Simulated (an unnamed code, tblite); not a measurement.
Removing and adding an electron: Al(PH3)Et3 (C₆H₁₈AlP). The state is a singlet with charge 0. Geometry: r2SCAN-D4/def2-SVP. The unnamed code, gas phase; energy differences of separate SCF runs; the oxidised species was run as a doublet alone; the reduced species was run as a doublet alone.

```csv
atom,x (Å),y (Å),z (Å)
Al1,-0.316,0.187,-0.358
P2,1.276,-0.759,1.454
H3,2.428,-1.493,1.063
H4,0.782,-1.682,2.414
H5,1.917,0.129,2.359
C6,-1.941,0.345,0.778
C7,-1.826,1.274,1.994
H8,-2.271,-0.662,1.103
H9,-2.765,0.702,0.126
H10,-2.764,1.353,2.574
H11,-1.050,0.931,2.704
H12,-1.544,2.299,1.700
C13,-0.198,-1.338,-1.631
C14,-0.662,-2.700,-1.097
H15,0.835,-1.419,-2.023
H16,-0.805,-1.071,-2.520
H17,-0.609,-3.506,-1.851
H18,-0.052,-3.037,-0.238
H19,-1.706,-2.665,-0.740
C20,0.710,1.841,-0.773
C21,2.135,1.637,-1.301
H22,0.728,2.503,0.116
H23,0.124,2.412,-1.523
H24,2.650,2.583,-1.547
H25,2.778,1.115,-0.567
H26,2.148,1.019,-2.215
```

The xTB rows come from tblite. HOMO above LUMO, or a gap near zero within one spin, warns that the state may not be the lowest or that an electron is smeared out.

| level | −HOMO (eV) | vertical IE (eV) | −LUMO (eV) | vertical EA (eV) | HOMO–LUMO gap (eV) | IE − EA (eV) | remarks |
| --- | --- | --- | --- | --- | --- | --- | --- |
| GFN1-xTB | 10.24 | 12.61 | 6.16 | 2.97 | 4.08 | 9.64 | – |
| GFN2-xTB | 9.18 | 11.59 | 5.98 | 3.38 | 3.20 | 8.21 | – |
| PBE-D4/def2-TZVP | 5.33 | – | 1.11 | -1.17 | 4.22 | – | HOMO above zero (-1 doublet), gap within one spin near zero (-1 doublet) |
| PBE0-D4/def2-TZVP | 6.54 | 8.22 | 0.21 | -1.34 | 6.33 | 9.55 | HOMO above zero (-1 doublet) |
| BHLYP-D4/def2-TZVP | 7.71 | 8.44 | -0.78 | -1.60 | 8.49 | 10.04 | HOMO above zero (-1 doublet) |

Run but left out: PBE-D4/def2-TZVP (charge +1 doublet: an occupied level 0.27 eV above an empty one).   A HOMO above zero means that the electron is unbound at that level or that self-interaction error raises the level; the energy of removing that electron tells which. Raw xTB energy differences between charge states are shifted by several eV; the methods need an empirical correction for them. Sets without diffuse functions give affinities that are too small. A negative affinity means that the extra electron isn't bound; its size then hangs on the basis.

Wall time of the runs with 26 atoms in the input: PBE-D4/def2-TZVP single point in the unnamed code (2 runs), 8 to 32 s each on 4 threads; PBE0-D4/def2-TZVP single point in the unnamed code (3 runs), 11 s to 2.3 min each on 4 threads; BHLYP-D4/def2-TZVP single point in the unnamed code (3 runs), 11 s to 2.2 min each on 4 threads. They ran on Intel Xeon Platinum 8259CL. The times give a sense of scale, and aren't a controlled comparison. The hosts were shared with other jobs. The unnamed code was a development build.
